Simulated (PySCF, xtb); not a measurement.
[(1R,2S)-2-fluorocyclopropyl]methanol (C4H7FO), SMILES [C@@H]1(C[C@@H]1F)CO.

Geometry optimised at PBE0-D3(BJ)/def2-SVP. Other conformers were not sampled.

Calculation: IEF-PCM-ωB97X/def2-SVP (PySCF 2.14.0).

The values are the electrostatic part of the solvation free energy, E(continuum) − E(gas) at the gas-phase geometry, in a cavity of scaled van der Waals radii (PySCF's table); cavitation and dispersion terms are not included. In vacuum the orbital gap is 13.95 eV. The dipole moment in vacuum is 0.76 D.

Computed values in water (ε = 78.36), ethylethanoate (ε = 5.99), n-hexane (ε = 1.88):
```json
[
 {"solvent": "water", "ε": "78.36", "ΔG(elec) (kcal/mol)": "-6.2", "dipole (D)": "0.94", "gap (eV)": "14.30"},
 {"solvent": "ethylethanoate", "ε": "5.99", "ΔG(elec) (kcal/mol)": "-4.7", "dipole (D)": "0.89", "gap (eV)": "14.22"},
 {"solvent": "n-hexane", "ε": "1.88", "ΔG(elec) (kcal/mol)": "-2.2", "dipole (D)": "0.82", "gap (eV)": "14.07"}
]
```

For comparison, GFN2-xTB/ALPB(water) (xtb, at the GFN2-xTB geometry, all terms of that model) gives -5.9 kcal/mol.
